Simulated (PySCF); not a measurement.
One entry of a table of gas-phase calculations, keyed by method. Lists by class give the value and the number of equivalent atoms.

```json
{
 "formula": "C6H14OSi",
 "smiles": "CC[C@H]1C[SiH2]CCO1",
 "charge": 0,
 "multiplicity": 1,
 "geometry_level": "PBE0-D3(BJ)/def2-SVP",
 "atoms_angstrom": [
  ["C", -2.661, 0.471, 1.229],
  ["C", -2.034, 0.232, -0.133],
  ["C", -0.578, -0.203, -0.061],
  ["C", 0.013, -0.506, -1.444],
  ["Si", 1.854, -0.893, -1.3],
  ["C", 2.455, 0.345, -0.008],
  ["C", 1.397, 0.478, 1.09],
  ["O", 0.13, 0.825, 0.599],
  ["H", -2.092, 1.231, 1.782],
  ["H", -2.666, -0.45, 1.834],
  ["H", -3.702, 0.815, 1.138],
  ["H", -2.078, 1.153, -0.74],
  ["H", -2.593, -0.538, -0.691],
  ["H", -0.52, -1.126, 0.56],
  ["H", -0.116, 0.385, -2.084],
  ["H", -0.539, -1.33, -1.923],
  ["H", 2.572, -0.758, -2.606],
  ["H", 2.048, -2.292, -0.797],
  ["H", 2.598, 1.325, -0.492],
  ["H", 3.424, 0.051, 0.426],
  ["H", 1.333, -0.465, 1.672],
  ["H", 1.676, 1.274, 1.8]
 ],
 "electronic_structure_code": "PySCF",
 "results": {
  "PBE0-D3(BJ)/def2-SVP geometry optimisation, gas phase": {
   "point_group": "C1",
   "rotational_constants_GHz": [3.197, 1.112, 0.884]
  },
  "PBE0/def2-SVPD ground state, ΔSCF and vertical TDDFT (core frozen in the response)": {
   "dipole_D": 0.49,
   "homo_eV": -7.39,
   "lumo_eV": 0.64,
   "S1_eV": 6.96,
   "strongest_line_of_10_singlets_eV": 8.04,
   "T1_tda_eV": 6.8,
   "polarisability_au": 102.1,
   "vertical_ip_eV": 9.23,
   "r2_bohr2_about_centre_of_nuclear_charge": 1403.2,
   "singlets_eV_and_f": [
    [6.96, 0.008],
    [7.19, 0.001],
    [7.5, 0.014],
    [7.63, 0.003],
    [7.69, 0.022],
    [7.71, 0.015],
    [7.82, 0.026],
    [7.91, 0.013],
    [8.02, 0.014],
    [8.04, 0.042]
   ],
   "triplets_tda_eV": [6.8, 7.08, 7.35, 7.39]
  },
  "B97-2/pcSseg-1 ground state and GIAO shieldings, non-relativistic": {
   "shift_vs_computed_TMS_C_by_class_ppm": [
    [79.4, 1],
    [69.1, 1],
    [37.0, 1],
    [16.0, 1],
    [13.4, 1],
    [9.8, 1]
   ],
   "shift_vs_computed_TMS_H_by_class_ppm": [
    [4.3, 1],
    [4.11, 1],
    [4.1, 1],
    [3.28, 1],
    [2.82, 1],
    [1.37, 1],
    [1.14, 1],
    [1.04, 3],
    [0.97, 1],
    [0.66, 1],
    [0.51, 1],
    [0.45, 1]
   ],
   "shielding_other_nuclei_by_class_ppm": [
    ["O", 262.4, 1],
    ["Si", 401.5, 1]
   ]
  }
 }
}
```

The rotational constants make it an asymmetric top with κ = (2B − A − C)/(A − C) = -0.80, nearer the prolate limit (−1). No computed singlet falls in the visible range (750 to 380 nm, 1.65 to 3.26 eV); S1 lies 3.70 eV above its blue end. The ΔSCF ionisation energy exceeds −ε(HOMO) by 1.84 eV with PBE0. S1 lies 1.07 eV below the HOMO–LUMO gap; its leading configuration is HOMO→LUMO, weight 0.96. A dipole of 0.49 D is allowed in C1, and pure rotational transitions are dipole-allowed.

 NMR classes are plain means over equivalent atoms (diastereotopic ones count apart unless rotation or inversion swaps them), as if these changed places fast; in this geometry the members of some classes differ.

One conformer stands for the species.

Wall-clock times with 22 atoms in the input: B97-2/pcSseg-1 NMR shielding, 65 s; PBE0-D3(BJ)/def2-SVP geometry optimisation, 4.2 min; TDDFT PBE0/def2-SVPD, 12 min. They ran on one thread of Arm Neoverse N1. Each time covers all that its run computed. The hosts were shared with other jobs, which can slow a run.
